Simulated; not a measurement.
Reactions of CH2GaN (`N#[C][GaH2]`).

Isolated molecules relaxed with PBE0-D4/def2-TZVP; ΔE leaves out vibrations. CCSD(T)/CBS is the MP2 limit (def2-TZVPP, def2-QZVPP) plus CCSD(T) − MP2 in def2-TZVPP, frozen cores. This one scheme is used for every species. Functionals use def2-TZVPP. def2 core potentials past Kr. For Ga, Ge, Sb, Sn outer-core shells are correlated without core-valence functions, which leaves a few kJ/mol of doubt a bond. Scalar relativity is left out up to krypton. One conformer a species, not always the lowest. Close contacts that the SMILES don't draw, and that count in the energies: O···B 1.76 Å in `BC(C)CO`; O···Ga 2.13 Å in `B[CH]([GaH2])CO`.

```tsv
reaction	CCSD(T)/CBS(def2) (kcal/mol)
`N#[C][GaH2]` + `[CH3][Sn]([F])([F])[F]` → `[CH3][GaH2]` + `N#[C][Sn]([F])([F])[F]`	?
`N#[C][GaH2]` + `[OH][SbH2]` → `[GaH2][O][SbH2]` + `C#N`	-6.8
`N#[C][GaH2]` + ethanol → `N#[C][GaH][OH]` + ethane	-36.3
`N#[C][GaH2]` + `OCF` → `N#COCF` + `[GaH3]`	38.2
`N#[C][GaH2]` + `BC(C)CO` → `B[CH]([GaH2])CO` + acetonitrile	-13.9
`N#[C][GaH2]` + `[SnH4]` → `[GaH2][SnH3]` + `C#N`	?
`N#[C][GaH2]` + silanol → `[SiH3][O][GaH2]` + `C#N`	-8.0
`N#[C][GaH2]` + `F[B]1[CH2][GeH2]1` → `N#[C][GaH][F]` + `[BH]1[CH2][GeH2]1`	5.4
`N#[C][GaH2]` + `BS[SiH2]C` → `C[SiH2][S][GaH2]` + `BC#N`	?
`N#[C][GaH2]` + `N#C[SiH](F)F` → `N#C[Si](F)(F)C#N` + `[GaH3]`	9.6
```

Task: Fill in the missing values. (Estimate.)

Result: Computed: `N#[C][GaH2]` + `[CH3][Sn]([F])([F])[F]` → `[CH3][GaH2]` + `N#[C][Sn]([F])([F])[F]`: +20.9 kcal/mol; `N#[C][GaH2]` + `[SnH4]` → `[GaH2][SnH3]` + `C#N`: -1.1 kcal/mol; `N#[C][GaH2]` + `BS[SiH2]C` → `C[SiH2][S][GaH2]` + `BC#N`: -3.2 kcal/mol.

Largest T1 diagnostic: 0.016, for `[GaH2][O][SbH2]`.

Wall times of runs on species here (3 to 14 atoms): PBE0-D4/def2-TZVPP single point (28 runs), 0.3 to 16 s each on 2 to 4 threads, plus one NVIDIA H100 GPU for one of the runs; PBE0-D4/def2-TZVP vibrational analysis (25 runs), 3.6 s to 3.9 min each on 2 to 4 threads, plus one NVIDIA H100 GPU for one of the runs. They ran on various AMD EPYC, Arm Neoverse and Intel Xeon processors (where recorded). Some hosts and some GPUs were shared with other jobs. The program was a development build.
